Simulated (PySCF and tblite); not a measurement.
Values are calculated unless marked as measured or tabulated.
C₇H₁₀O, numbered as in [OH:1][C:2]1=[CH:3][C@H:4]2[CH2:5][CH2:6][C@@H:7]1[CH2:8]2.

First level. Conformers came from 60 starts (ETKDG and KDG, MMFF94s, GFN2-xTB); geometries are GFN2-xTB. Energies: B3LYP-D3(BJ)/def2-SVP (IEF-PCM, dichloromethane), with GFN2-xTB thermal terms (modes under about 100 cm⁻¹ blended into free rotors). Symmetry numbers and mirror images are counted. Conformers within 2.5 kcal/mol (GFN2-xTB free energy) were kept, 3 at most. GIAO shieldings: wB97X-D/pcSseg-1 (IEF-PCM, dichloromethane). Shifts are against TMS (¹H), TMS (¹³C) at the same level; of two unlike H on one atom, a is the less shielded. Codes: tblite and PySCF.

It gives, at 298.15 K, with 2 conformers (largest weight 71 %): ¹H: 4.94 (H3, 1H), 2.64 (H4, 1H), 2.53 (H7, 1H), 1.82 (H5a, 1H), 1.78 (H6a, 1H), 1.46 (H8a, 1H), 1.37 (H6b, 1H), 1.26 (H5b, 1H), 1.06 (H8b, 1H) ppm. ¹³C: 176.1 (C2), 105.9 (C3), 52.1 (C8), 48.2 (C7), 43.4 (C4), 31.5 (C5), 28.1 (C6) ppm.

Second level: GFN2-xTB geometries, energies HSE06-D3(BJ)/pcSseg-1 (IEF-PCM, water), shieldings HSE06/pcSseg-1 (IEF-PCM, water), on up to 3 of the same conformers.

(1) How do the averaged shifts change?

H on N, O and S are left out: they exchange, and hydrogen bonds move them by several ppm. Shifts are unscaled: against experiment ¹³C can be off by 15 ppm or more and ¹H by 0.8 ppm.

Answers

(1) 
```tsv
signal	first	second	change (ppm)
H3	4.94	4.92	-0.02
H4	2.64	2.71	0.07
H5a	1.82	1.91	0.08
H5b	1.26	1.24	-0.02
H6a	1.78	1.85	0.06
H6b	1.37	1.35	-0.02
H7	2.53	2.60	0.07
H8a	1.46	1.46	0.00
H8b	1.06	1.09	0.03
C2	176.1	175.0	-1.1
C3	105.9	105.2	-0.7
C4	43.4	44.7	1.2
C5	31.5	31.4	-0.1
C6	28.1	28.0	-0.2
C7	48.2	49.1	1.0
C8	52.1	52.6	0.5
```

The largest weight becomes 68 %.
